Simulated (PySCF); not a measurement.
Several orderings of computed values.

Each SMILES stands for a single optimised conformer of the isolated species, non-relativistic unless stated; the electronic structure was computed with PySCF and density fitting.

The conformers computed, where there is a choice (atom-mapped SMILES and torsion angles):
- `[CH3:1][SiH2:2][O:3][c:4]1[n:5][cH:6][n:7][s:8]1`: C1–Si2–O3–C4 61°, Si2–O3–C4–N5 0°
- `[CH2:1]=[C:2]=[C:3]([CH3:4])[C@@H:5]([Cl:6])[CH2:7][CH3:8]`: C2–C3–C5–Cl6 -101°, C3–C5–C7–C8 176°
- `[SiH3:1][CH2:2][SiH2:3][CH2:4][c:5]1[n:6][cH:7][cH:8][o:9]1`: Si1–C2–Si3–C4 65°, C2–Si3–C4–C5 62°, Si3–C4–C5–N6 -81°
- `[OH:1][c:2]1[cH:3][cH:4][c:5]([C:6]([F:7])=[C:8]([F:9])[F:10])[c:11]([Cl:12])[cH:13]1`: C4–C5–C6–F7 -43°, H–O1–C2–C3 0°
- `[CH2:1]=[CH:2][C@@H:3]1[CH2:4][P@@:5]1([CH2:6][OH:7])=[N:8][CH3:9]`: C1–C2–C3–C4 -151°, C4–P5–C6–O7 117°, H–O7–C6–P5 40°

The conformers of `CC[Si@@H]1CC[Si@@H](C#N)O1` aren't listed.

Question: Rank by HOMO–LUMO gap, lowest first (PBE0/pcSseg-1 at GFN2-xTB geometries).
A. `[SiH3]C[SiH2]Cc1ncco1`
B. `C(=C(C)[C@H](CC)Cl)=C`
C. `c1(ncns1)O[SiH2]C`
D. `CC[Si@@H]1CC[Si@@H](C#N)O1`
E. `FC#CF`

Answer: C (6.58 eV), A (6.79 eV), B (7.14 eV), D (7.73 eV), E (8.74 eV).

Question: Rank by HOMO energy, highest first (PBE0/pcSseg-1 at GFN2-xTB geometries).
A. `C=C=C(C)[C@@H](Cl)CC`
B. `FC#CF`
C. `C[SiH2]Oc1ncns1`
D. `CC[Si@@H]1CC[Si@@H](C#N)O1`
E. `C=C[C@@H]1C[P@@]1(CO)=NC`
F. `c1(O)cc(c(C(F)=C(F)F)cc1)Cl`

Answer: E (-5.92 eV), F (-6.73 eV), A (-7.28 eV), C (-7.41 eV), B (-8.30 eV), D (-8.44 eV).

Question: Rank by dipole moment, highest first (PBE0/pcSseg-1 at GFN2-xTB geometries).
A. `CN=[P@]1([C@H](C=C)C1)CO`
B. `C=C=C(C)[C@@H](Cl)CC`
C. `C[SiH2]Oc1ncns1`
D. `FC#CF`
E. `[SiH3]C[SiH2]CC1=NC=CO1`

Answer: C (2.90 D), A (2.61 D), B (2.03 D), E (1.35 D), D (0.00 D).

Question: Rank by smallest rotational constant, highest first (GFN2-xTB).
A. `C=C=C(C)[C@@H](Cl)CC`
B. `C=C[C@@H]1C[P@@]1(CO)=NC`
C. `OC1=CC(Cl)=C(C(F)=C(F)F)C=C1`
D. `FC#CF`
E. `Cc1c[p-]cp1`
F. `[SiH3]C[SiH2]Cc1ncco1`

Answer: D (3.592 GHz), E (1.472 GHz), A (0.943 GHz), B (0.738 GHz), F (0.574 GHz), C (0.370 GHz).

Run times: 8 timed runs behind this (PBE0/pcSseg-1 NMR shielding; inputs of 4 to 21 atoms) needed 1.7 s to 2.1 min of wall time each (median 40 s), on one thread of various AMD EPYC, Arm Neoverse and Intel Xeon processors (where recorded). Some hosts were shared with other jobs.
